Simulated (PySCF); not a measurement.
The same groups moved round the core (styrene silyl+vinyl). Isolated molecules, 0 K electronic values unless said otherwise. One relaxed conformer stands for each flexible species; it need not be the lowest. Strings in code marks are SMILES.

The numbers are results of PBE-D3(BJ)/def2-TZVP // B3LYP-D3(BJ)/def2-SVP (PySCF), not measurements. All candidates: neutral, multiplicity 1. Excitations are Tamm–Dancoff values on a coarser integration grid. The basis has no diffuse functions, so Rydberg states are missing or too high.

```yaml
T1 excitation (TDA): 3.05 eV
brightest of the four lowest singlets (TDA): 4.53 eV
HOMO: -5.75 eV
```

Question: Identify which member has these values.
A) `C=C/C=C/c1ccc([SiH3])cc1` (C–C–C–C torsion 180°, C–C–C–C torsion -2°)
B) `C=CC(=C)c1cccc([SiH3])c1` (C–C–C–C torsion 171°, C–C–C–C torsion 126°)
C) `C=C/C([SiH3])=C/c1ccccc1` (C–C–C–Si torsion -10°, C–C–C–C torsion -148°)
D) `C=C/C([SiH3])=C\c1ccccc1` (C–C–C–Si torsion -18°, C–C–C–C torsion 148°)

Answer: B, `C=CC(=C)c1cccc([SiH3])c1` (C–C–C–C torsion 171°, C–C–C–C torsion 126°). The others give `C=C/C([SiH3])=C\c1ccccc1` (C–C–C–Si torsion -18°, C–C–C–C torsion 148°): 2.67 eV, 4.18 eV, -5.57 eV; `C=C/C([SiH3])=C/c1ccccc1` (C–C–C–Si torsion -10°, C–C–C–C torsion -148°): 2.60 eV, 4.24 eV, -5.51 eV; `C=C/C=C/c1ccc([SiH3])cc1` (C–C–C–C torsion 180°, C–C–C–C torsion -2°): 2.39 eV, 4.15 eV, -5.41 eV
